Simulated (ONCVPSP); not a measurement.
**Building the ONCV potential for Lu (Z = 71) (PBEsol, scalar-relativistic).**

Lu (Z = 71), optimised norm-conserving Vanderbilt (ONCV), made with ONCVPSP 4.0.1 (PBEsol, scalar-relativistic). Core [Kr] 4d10, reference 4f14 5s2 5p6 5d1.5 6s1.5. Waves: 5s+6s: rc 1.60 bohr, ncon 4, nbas 7, qcut 6 1/bohr, 2 projectors; 5p: rc 2.15 bohr, ncon 4, nbas 8, qcut 7.5 1/bohr, 1 projector; 5d: rc 2.90 bohr, ncon 4, nbas 9, qcut 4.7 1/bohr, 1 projector; 4f: rc 0.95 bohr, ncon 4, nbas 7, qcut 16.6 1/bohr, 2 projectors, debl 2.3 Ha. Local part: polynomial inside 0.90 bohr (lpopt 4, dvloc0 2 Ha). Core correction: Teter function fitted to the true core (icmod 2), fcfact 0.7.

All-electron outer shells of the reference configuration (PBEsol, scalar-relativistic, ld1.x):

```tsv
shell	level (eV)	outermost node (bohr)	outermost maximum (bohr)
4d	-191.22	0.23	0.48
5s	-60.52	0.57	1.04
5p	-31.15	0.61	1.19
4f	-9.11	–	0.47
6s	-4.53	1.42	3.08
5d	-1.52	0.68	1.87
```

Q: Does the generator finish with these settings?

A: Yes, a potential is produced and its reference levels are reproduced.

Q: Estimate the cutoffs (Ha) at which the residual kinetic energy of the hardest occupied pseudo-wave falls to 1 and 0.1 mHa per electron.

A: 130 Ha and 208 Ha.

Q: What does a ghost test show?

A: No bound ghost flagged; GHOST(+) flagged for s at 78.8 eV.

Q: Which valence shell sets the plane-wave cutoff?

A: 4f: 130 Ha for 1 mHa per electron, against 17 Ha for 5s.

Its largest configuration-test error is +3.0 meV (4f14 5s2 5p6 5d1 6s2). 2 of 4 tests not solved or not reliable.

Timing: the ONCVPSP run behind this took 5.2 s of wall time on one thread (processor not recorded).
